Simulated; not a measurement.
CHN2, SMILES `N#C[NH+]` (charge 1, multiplicity 3).

Cartesian coordinates (Å):
SMILES: [NH+]C#N
```xyz
4

N      1.7773     0.1806     0.2118
C      0.5087     0.0517     0.0607
N     -0.6403    -0.0650    -0.0761
H     -1.6458    -0.1674    -0.1964
```
Charge +1, spin multiplicity 3.

Frozen-core energies in 6-31g from the program at a geometry from PBE0-D3(BJ)/def2-TZVP; the HF reference has <S^2> = 2.34 and the T1 diagnostic is 0.042.

```csv
level,energy (Ha)
HF,-146.89408
MP2,-147.11283
CCSD,-147.15368
CCSD(T),-147.16164
```

Q: Estimate the energies of CCSDT, CCSDT(Q) and CCSDTQ, and give each level's difference from CCSDTQ.

A: 
```tsv
level	energy (Ha)	difference from CCSDTQ (mHa)
MP2	-147.11283	51.47
CCSD	-147.15368	10.63
CCSD(T)	-147.16164	2.66
CCSDT	-147.16302	1.28
CCSDT(Q)	-147.16437	-0.07
CCSDTQ	-147.16430	0.00
```
